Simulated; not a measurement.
Minus the highest occupied eigenvalue as an estimate of the ionisation energy, Fm to Fm19+. The LB94 potential has the -1/r tail that LDA and GGA lack but no energy functional. All-electron calculation, non-relativistic Kohn-Sham, LB94 model potential, spin-polarised, spherical densities, point nucleus; open shells are filled with parallel spins first (spin-orbit coupling, left out, can overturn this in heavy ions); relativity is left out, which matters for an element this heavy. Program: a radial shooting solver on a logarithmic mesh with Libxc functionals.

| species | configuration | HOMO | -e(HOMO) (eV) | <r> (bohr) | IE, NIST (eV) | kind |
|---|---|---|---|---|---|---|
| Fm | [Rn] 5f12 7s2 | 7s down | 5.996 | 4.27 | 6.5 | semi-emp. |
| Fm+ | [Rn] 5f12 7s1 | 7s up | 11.575 | 3.88 | 12.4 | semi-emp. |
| Fm2+ | [Rn] 5f12 | 5f down | 34.552 | 1.01 | 23.2 | semi-emp. |
| Fm3+ | [Rn] 5f11 | 5f down | 51.236 | 0.980 | 39.3 | semi-emp. |
| Fm4+ | [Rn] 5f10 | 5f down | 69.153 | 0.953 | 55 | theory |
| Fm5+ | [Rn] 5f9 | 6p down | 85.815 | 1.55 | 74 | theory |
| Fm6+ | [Rn] 5f8 | 6p down | 101.61 | 1.51 | 93 | theory |
| Fm7+ | [Rn] 5f7 | 6p down | 118.01 | 1.47 | 120 | theory |
| Fm8+ | [Rn] 5f6 | 6p down | 135.56 | 1.43 | 136 | theory |
| Fm9+ | [Rn] 5f5 | 6p down | 153.68 | 1.40 | 162 | theory |
| Fm10+ | [Rn] 5f4 | 6p down | 172.36 | 1.37 | 185 | theory |
| Fm11+ | [Hg] 5f7 6p2 | 6p up | 186.12 | 1.37 | 209 | theory |
| Fm12+ | [Hg] 5f6 6p2 | 6p up | 205.06 | 1.34 | 237 | theory |
| Fm13+ | [Hg] 5f5 6p2 | 6p up | 224.47 | 1.31 | 257 | theory |
| Fm14+ | [Hg] 5f5 6p1 | 6p up | 242.31 | 1.29 | 276 | theory |
| Fm15+ | [Hg] 5f5 | 6s down | 282.19 | 1.22 | 300 | theory |
| Fm16+ | [Hg] 5f4 | 6s down | 303.91 | 1.20 | 326 | theory |
| Fm17+ | [Hg] 5f3 | 6s down | 326.07 | 1.18 | 351 | theory |
| Fm18+ | [Hg] 5f2 | 6s down | 348.66 | 1.17 | 377 | theory |
| Fm19+ | [Hg] 5f1 | 6s down | 371.67 | 1.15 | 402 | theory |

Reference values: NIST Atomic Spectra Database (exp. = measured, semi-emp. = semi-empirical, theory = theoretical value adopted there). Relativity is left out here, which matters for elements this heavy. Open shells are spherical and high-spin; term and fine-structure splittings are not resolved. For the highly charged ions the gap to NIST does not measure LB94 alone. Relativity, which these runs lack, binds the s electron of Fm19+ more strongly by about 2.9 eV (Dirac minus Schroedinger energy of a one-electron ion with the same level; inner penetration adds to it), while NIST minus -e(HOMO) is 30.332 eV. Steps in the NIST column where removal passes from j = l + 1/2 to j = l - 1/2 have no counterpart in these runs.

Time and hardware: 20 timed runs behind this took 0.23 to 4 s of wall time each (median 0.27 s), on one thread (processor not recorded).
